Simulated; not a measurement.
All-electron atom: the actinium ion Ac3+ in [Xe] 4f14 5d10 6p6 5f2 (not the ground configuration). Method: scalar-relativistic Kohn-Sham, SOGGA, spin-polarised, spherical densities, point nucleus; open shells are filled with parallel spins first (spin-orbit coupling, left out, can overturn this in heavy ions); computed with a radial shooting solver on a logarithmic mesh with Libxc functionals.

Unscreened Slater integrals over Kohn-Sham orbitals (cm^-1). They are taken over the spin-up orbitals.

| integral | value |
|---|---|
| F0(5f,5f) | 118890 |
| F2(5f,5f) | 58291 |
| F4(5f,5f) | 37466 |
| F6(5f,5f) | 27258 |
| F0(5f,6p) | 108690 |
| F2(5f,6p) | 52904 |
| G2(5f,6p) | 41607 |
| G4(5f,6p) | 29759 |
| F0(5f,5d) | 145950 |
| F2(5f,5d) | 63419 |
| F4(5f,5d) | 39120 |
| G1(5f,5d) | 70580 |
| G3(5f,5d) | 43104 |
| G5(5f,5d) | 30545 |
| F0(5f,5p) | 151390 |
| F2(5f,5p) | 57629 |
| G2(5f,5p) | 40852 |
| G4(5f,5p) | 27659 |
| F0(6p,6p) | 103090 |
| F2(6p,6p) | 56789 |
| F0(6p,5d) | 125060 |
| F2(6p,5d) | 42475 |
| G1(6p,5d) | 13427 |
| G3(6p,5d) | 12603 |
| F0(6p,5p) | 128050 |
| F2(6p,5p) | 35915 |
| G0(6p,5p) | 6246.8 |
| G2(6p,5p) | 8601.9 |
| F0(5d,5d) | 205060 |
| F2(5d,5d) | 108740 |
| F4(5d,5d) | 73830 |
| F0(5d,5p) | 221800 |
| F2(5d,5p) | 115480 |
| G1(5d,5p) | 143410 |
| G3(5d,5p) | 90264 |
| F0(5p,5p) | 244570 |
| F2(5p,5p) | 132130 |

Derived for the open shells (J is the average intra-shell exchange parameter used in DFT+U). 5f: F4/F2 = 0.643, F6/F2 = 0.468, J = (286 F2 + 195 F4 + 250 F6)/6435 = 4785 cm^-1.

The calculation behind this took 0.46 s of wall time on one thread (processor not recorded).
